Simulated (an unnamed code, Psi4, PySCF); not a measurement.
CH4Cl2OSi (SMILES C[Si](O)(Cl)Cl), singlet, geometry from GFN2-xTB, atoms displaced at random by about 0.08 Å a coordinate. Base run: HF/6-31G, gradient (PySCF).

PySCF was given this input:
```python
from pyscf import gto, scf

mol = gto.M(
    atom='''
C     1.99457478   -0.34152928   -0.71406786
Si    0.08048022   -0.25906451   -0.08378461
O    -0.53204603   -1.39347585   -1.10802456
Cl   -0.63135638    1.71050657   -0.60808269
Cl   -0.21197738   -0.67708647    1.77333132
H     2.45013325   -1.12557309   -0.35996575
H     2.54594311    0.40312639   -0.19174979
H     2.10014839   -0.15121198   -1.76796053
H    -1.59547370   -1.54967736   -1.14419979
''',
    basis='6-31g',
    verbose=3,
)

mf = scf.RHF(mol)
mf.kernel()
g = mf.nuc_grad_method()
grad = g.kernel()
```

Programs used: unnamed code, Psi4, PySCF; a row that names a program was run with it.

The coordinate followed is z of atom 2.

Each row names what was changed in the base input (with any setting that the change needs).

```csv
change,dE/dx (Eh/bohr),net force (Eh/bohr)
base,0.121668,0.000000
conv_tol = 1e-11,0.121669,0.000000
finite difference step (bohr) = 1e-5; conv_tol = 1e-11,0.121669,-
finite difference step (bohr) = 1e-4; conv_tol = 1e-11,0.121669,-
density fitting = on; auxbasis_response = off,0.121621,0.001075
density fitting = on,0.121668,0.000000
conv_tol = 1e-6,0.121665,0.000000
finite difference step (bohr) = 0.2; conv_tol = 1e-11,?,-
finite difference step (bohr) = 1e-3; conv_tol = 1e-11,0.121669,-
finite difference step (bohr) = 0.05; conv_tol = 1e-11,0.121919,-
code = unnamed,0.121665,0.000000
code = psi4,0.121680,0.000000
```

Task: Fill in the missing entries.

Result: 
- finite difference step (bohr) = 0.2; conv_tol = 1e-11, dE/dx (Eh/bohr): 0.125715

The net force is zero for an exact gradient.
